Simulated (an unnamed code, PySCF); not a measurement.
Al(H)2(Cl)(HOMe) (CH6AlClO), SMILES CO.[AlH2][Cl] (of its parts, which are bonded in the computed structure), neutral, multiplicity 1.

The structure is a stationary point at r2SCAN-D4/def2-SVP. The structure was generated by enumeration; whether it is a known compound was not checked.

Vertical ionisation energy (IE) and electron affinity (EA) in eV. Rows of orbital energies are one-electron estimates. Where ΔSCF, EOM or ADC give a negative EA the extra electron is unbound and the value depends on the basis.

```
level                                                                        IE     EA
------------------------------------------------------------------------  -----  -----
−ε(HOMO), −ε(LUMO), ωB97X/def2-TZVP (PySCF)                               10.01  -1.66
−ε(HOMO), −ε(LUMO), PBE/def2-TZVP (PySCF)                                   [?]    [?]
ΔSCF, CAM-B3LYP/def2-SVPD (unnamed code), final states of multiplicity 2 and 2  10.01  -0.69
ΔSCF, PBE/def2-SVPD (unnamed code), final states of multiplicity 2 and 2         9.39  -0.49
```

### Question
Fill in the missing entries. (An estimate is asked for; the answer gives what the named calculation found.)

### Answer

- −ε(HOMO), −ε(LUMO), PBE/def2-TZVP (PySCF), IE: 6.28
- −ε(HOMO), −ε(LUMO), PBE/def2-TZVP (PySCF), EA: 1.32

### Question
What vertical singlet–triplet gap does ΔSCF give with CAM-B3LYP/def2-SVPD (unnamed code) and with PBE/def2-SVPD (unnamed code)? (An estimate is asked for; the answer gives what the named calculation found.)

### Answer
6.28 and 5.36 eV (triplet above singlet where positive).
